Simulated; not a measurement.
**Nudged elastic band run: SiB9H4N9**

Input:

```yaml
crystal:
  lattice:
    - [7.53, 0.0, 0.0]
    - [-3.765, 6.521171, 0.0]
    - [0.0, 0.0, 13.0]
  atoms:
    - { symbol: B, position: [0.00147377, -0.00181992, 0.05368766] }
    - { symbol: "N", position: [0.22369568, 0.10928815, 0.05367063] }
    - { symbol: B, position: [0.00146194, 0.33150276, 0.05361787] }
    - { symbol: "N", position: [0.22372023, 0.44262649, 0.05341563] }
    - { symbol: B, position: [0.00146035, 0.66483506, 0.05364625] }
    - { symbol: "N", position: [0.22369193, 0.77595648, 0.05355787] }
    - { symbol: B, position: [0.33481539, -0.00181128, 0.0536502] }
    - { symbol: "N", position: [0.55703109, 0.10928369, 0.05367823] }
    - { symbol: B, position: [0.33483731, 0.33149221, 0.0535257] }
    - { symbol: "N", position: [0.55704101, 0.44261859, 0.05352561] }
    - { symbol: B, position: [0.33480324, 0.66484932, 0.05339541] }
    - { symbol: "N", position: [0.55702969, 0.77594248, 0.05348] }
    - { symbol: B, position: [0.66815439, -0.00179758, 0.05364798] }
    - { symbol: "N", position: [0.89036485, 0.10929449, 0.05370894] }
    - { symbol: B, position: [0.66815275, 0.33150476, 0.05365537] }
    - { symbol: "N", position: [0.89037396, 0.44262302, 0.05367629] }
    - { symbol: B, position: [0.66816689, 0.66482261, 0.05355774] }
    - { symbol: "N", position: [0.89036588, 0.77595901, 0.05367596] }
    - { symbol: Si, position: [0.37275446, 0.63799012, 0.37242774] }
    - { symbol: H, position: [0.45465413, 0.85274228, 0.33574003] }
    - { symbol: H, position: [0.15639473, 0.50867517, 0.33720893] }
    - { symbol: H, position: [0.50021194, 0.55452344, 0.32983157] }
    - { symbol: H, position: [0.37994429, 0.63610555, 0.48705581] }
basis:
  ecutwfc: 420.0
kpoints:
  mp_grid: { grid: [2, 2, 1] }
hamiltonian:
  xc: pbe
  pseudopotentials: { kind: paw, paw: { folder: soft_1 } }
scf:
  occupations: { method: fermi_dirac, width: 0.02 }
  lower_state_search: "off"
neb:
  images: 3
  f_tol: 0.03
  initial_path: linear
  max_iterations: 59
  optimiser: fire
  spring: { min: 2.0, max: 10.0 }
  final_atoms:
    - { symbol: B, position: [-0.00568799, 0.00598126, 0.03938209] }
    - { symbol: "N", position: [0.21652886, 0.1170836, 0.03935945] }
    - { symbol: B, position: [-0.00569741, 0.33931016, 0.03936403] }
    - { symbol: "N", position: [0.21651536, 0.45039287, 0.03934311] }
    - { symbol: B, position: [-0.00569315, 0.67262542, 0.03931117] }
    - { symbol: "N", position: [0.21652535, 0.78375548, 0.039336] }
    - { symbol: B, position: [0.32763575, 0.00597033, 0.03936995] }
    - { symbol: "N", position: [0.54985736, 0.11710706, 0.0392583] }
    - { symbol: B, position: [0.32764587, 0.33930669, 0.03939365] }
    - { symbol: "N", position: [0.54986579, 0.45042658, 0.03941455] }
    - { symbol: B, position: [0.32755115, 0.67259136, 0.03951153] }
    - { symbol: "N", position: [0.54986782, 0.78375612, 0.03965085] }
    - { symbol: B, position: [0.66099031, 0.00606036, 0.03948135] }
    - { symbol: "N", position: [0.88318553, 0.11707461, 0.03938646] }
    - { symbol: B, position: [0.66099086, 0.33931345, 0.03930192] }
    - { symbol: "N", position: [0.88319758, 0.45041692, 0.03939457] }
    - { symbol: B, position: [0.66102445, 0.67261197, 0.03942344] }
    - { symbol: "N", position: [0.88320542, 0.78375263, 0.03937769] }
    - { symbol: Si, position: [0.53902358, 0.79338012, 0.34971156] }
    - { symbol: H, position: [0.61254807, 1.00464759, 0.30978333] }
    - { symbol: H, position: [0.32794426, 0.65241745, 0.31044361] }
    - { symbol: H, position: [0.67998126, 0.72021892, 0.31437296] }
    - { symbol: H, position: [0.53566986, 0.79609807, 0.46443466] }
  order_check: true
```

Run as:

```bash
$ dft run input.yaml --threads 1 --pin off --max-ram 3072MiB --backend cpu --events-out ev --progress --plain --runs-dir out
```

Output, in part (warnings, iteration lines):

```
NEB end point (image 0): max|allowed force component| = 8.322e-3 eV/Å (the criterion of neb.relax_end_points is 1.000e-2)
NEB end point (image 4): max|allowed force component| = 1.693e-2 eV/Å (the criterion of neb.relax_end_points is 1.000e-2)
NEB iter   1: max|band force component| = 2.090e-2 eV/Å  barrier→ = -0.0002 eV  barrier← = 0.0026 eV  CI = image 1  CI's point: of a kind that is not told: the force calls were inconclusive, a negative curvature could not be distinguished from the path's own, the only one lies far off the path, or fixed occupations may fill a level only in part  Δτ_max = 0.0000 Å  (290 SCF iters)
```

The run converged. The highest image is an end point: on this band no image between the ends rises above it. Limits of this set-up: slab without dipole correction, no dispersion correction for a molecule that may bind weakly.

Final band:

```tsv
image	path coordinate (Å)	energy (eV)
0	0.00	0.000
1	0.61	0.000
2	1.22	-0.001
3	1.83	-0.002
4	2.43	-0.003
```

Time of the run: 6.2 min on 1 thread of Arm Neoverse V1 (shared host), peak memory 1 GiB.
